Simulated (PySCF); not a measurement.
Isomers of C8H12, one GFN2-xTB conformer each. Single-point energies are computed at PBE0/pcSseg-1 (PySCF, gas phase, no added dispersion term), electronic only.

Question: Rank them by PBE0/pcSseg-1 energy, lowest first (kcal/mol).
A. `[CH2:1]=[CH:2][C@H:3]1[CH2:4][C@H:5]2[CH2:6][C@H:7]2[CH2:8]1` with C1–C2–C3–C4 121°, C2–C3–C4–C5 151°, C3–C4–C5–C6 -82°, C4–C5–C6–C7 97°, C5–C6–C7–C8 -97°
B. `[CH3:1][C:2]1=[CH:3][CH:4]=[CH:5][C@@H:6]([CH3:7])[CH2:8]1` with C2–C3–C4–C5 -13°, C4–C5–C6–C7 -91°, C5–C6–C8–C2 -44°, C1–C2–C8–C6 -151°
C. `[CH3:1][CH2:2][C:3]1=[CH:4][CH2:5][CH:6]=[CH:7][CH2:8]1` with C1–C2–C3–C4 111°, C3–C4–C5–C6 -12°, C4–C5–C6–C7 12°, C6–C7–C8–C3 -13°, C2–C3–C8–C7 -168° (1-ethyl-1,4-cyclohexadiene)
D. `C=C1CC(C)(C)C1=C`
E. 1,2-dimethyl-1,4-cyclohexadiene, `CC1=C(C)CC=CC1`

Answer: B (0.0), E (1.7), C (2.8), A (17.8), D (25.5).

As drawn, the highest has a four-membered ring and a quaternary carbon, which the lowest lacks. Neighbours under 2.5 kcal/mol apart (CC1=CC=C[C@@H](C)C1 and CC1=C(C)CC=CC1; CC1=C(C)CC=CC1 and CCC1=CCC=CC1) can change places with a better method, another conformer or zero-point energy. GFN2-xTB itself gives, in the same order: 0.0, 1.3, 4.1, 10.0, 20.0. Both levels put the same isomer lowest; measured from each level's own lowest isomer, the values differ by up to 7.8 kcal/mol (C=C[C@H]1C[C@H]2C[C@H]2C1: 10.0 against 17.8).

Q: Which frontier levels, dipoles and rotational constants go with these structures?

A: 
```json
{"SMILES": "CC1=CC=C[C@@H](C)C1", "HOMO (eV, PBE0/pcSseg-1)": "-5.95", "LUMO (eV)": "-0.51", "dipole (D)": "0.65", "A, B, C (MHz)": "3098, 1895, 1415"}
{"SMILES": "CC1=C(C)CC=CC1", "HOMO (eV, PBE0/pcSseg-1)": "-6.26", "LUMO (eV)": "0.63", "dipole (D)": "0.40", "A, B, C (MHz)": "2946, 2058, 1249"}
{"SMILES": "CCC1=CCC=CC1", "HOMO (eV, PBE0/pcSseg-1)": "-6.57", "LUMO (eV)": "0.60", "dipole (D)": "0.27", "A, B, C (MHz)": "4230, 1412, 1151"}
{"SMILES": "C=C[C@H]1C[C@H]2C[C@H]2C1", "HOMO (eV, PBE0/pcSseg-1)": "-7.33", "LUMO (eV)": "0.54", "dipole (D)": "0.43", "A, B, C (MHz)": "5314, 1316, 1198"}
{"SMILES": "C=C1CC(C)(C)C1=C", "HOMO (eV, PBE0/pcSseg-1)": "-6.55", "LUMO (eV)": "-0.97", "dipole (D)": "0.50", "A, B, C (MHz)": "3001, 1766, 1469"}
```

Q: As an exercise, what shares would exp(−E/RT) give at 2000 K from these electronic energies alone (no entropy, no degeneracies)?

A: RT = 3.974 kcal/mol: CC1=CC=C[C@@H](C)C1 46.5 %, CC1=C(C)CC=CC1 30.2 %, CCC1=CCC=CC1 22.7 %, C=C[C@H]1C[C@H]2C[C@H]2C1 0.5 %, C=C1CC(C)(C)C1=C 0.1 %.

Cost: 5 timed runs behind this (PBE0/pcSseg-1 NMR shielding; inputs of 20 atoms) took 25 to 39 s of wall time each (median 29 s), on one thread of Arm Neoverse V1 (where recorded). Some hosts were shared with other jobs.
